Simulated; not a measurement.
Reactions of FH$_{5}$O$_{2}$Si$_{2}$, SMILES `O[SiH2][SiH](O)F`.

Computed with an electronic-structure code on PBE0-D4/def2-TZVP structures; ΔE is electronic, products minus reactants. CCSD(T)/CBS adds triple-zeta CCSD(T) − MP2 to the extrapolated MP2 energy (def2 sets, frozen cores). This one scheme is used for every species. For Ge outer-core shells are correlated without core-valence functions, which leaves a few kJ/mol of doubt a bond. Scalar relativity is left out up to krypton. One conformer a species, not always the lowest.

```tsv
reaction	CCSD(T)/CBS(def2) (kcal/mol)
`O[SiH2][SiH](O)F` + `CCC` → `CCC[SiH2]O` + `O[SiH2]F`	-2.8
`O[SiH2][SiH](O)F` + `N[SiH](O)F` → `O[Si@@H](F)N[Si@@H](O)F` + `O[SiH3]`	-24.9
`O[SiH2][SiH](O)F` + `C=[CH][ZnH]` → `C=C[Si@@H](O)[Si@@H](O)F` + `[ZnH2]`	-3.9
`O[SiH2][SiH](O)F` + `C#[C][GeH2][OH]` → `[OH][GeH2][C]#C[SiH](O)F` + `O[SiH3]`	-15.5
`O[SiH2][SiH](O)F` + `N[SiH](O)Cl` → `O[Si@H](F)N[Si@H](O)Cl` + `O[SiH3]`	-25.5
`O[SiH2][SiH](O)F` + `C[SiH](N)O` → `C[Si@H](O)N[Si@@H](O)F` + `O[SiH3]`	-26.4
`O[SiH2][SiH](O)F` + CH₃NH₂ → `CN[SiH2]O` + `O[SiH2]F`	?
`O[SiH2][SiH](O)F` + H₂ → `O[SiH](F)[SiH3]` + H₂O	?
`O[SiH2][SiH](O)F` + CH₃OH → `CO[SiH](O)F` + `O[SiH3]`	-33.5
`O[SiH2][SiH](O)F` + `[SiH3][SiH2]S` → `O[SiH2]S[SiH2][SiH3]` + `O[SiH2]F`	?
```

Question: Fill in the missing values. (An estimate is asked.)

Answer: Computed: `O[SiH2][SiH](O)F` + CH₃NH₂ → `CN[SiH2]O` + `O[SiH2]F`: -20.7 kcal/mol; `O[SiH2][SiH](O)F` + H₂ → `O[SiH](F)[SiH3]` + H₂O: +13.6 kcal/mol; `O[SiH2][SiH](O)F` + `[SiH3][SiH2]S` → `O[SiH2]S[SiH2][SiH3]` + `O[SiH2]F`: -22.8 kcal/mol.

Largest T1 diagnostic: 0.016, for `[ZnH2]`.

Wall-clock times of runs on species here (2 to 15 atoms): PBE0-D4/def2-TZVP relaxation (25 runs), 0.15 s to 7.6 min each on 2 to 4 threads, plus one NVIDIA H100 GPU for 5 of the runs; PBE0-D4/def2-TZVP vibrational analysis (18 runs), 0.15 s to 5 min each on 2 to 4 threads. They ran on various AMD EPYC and Arm Neoverse processors (where recorded). Some hosts and some GPUs were shared with other jobs. The program was a development build.
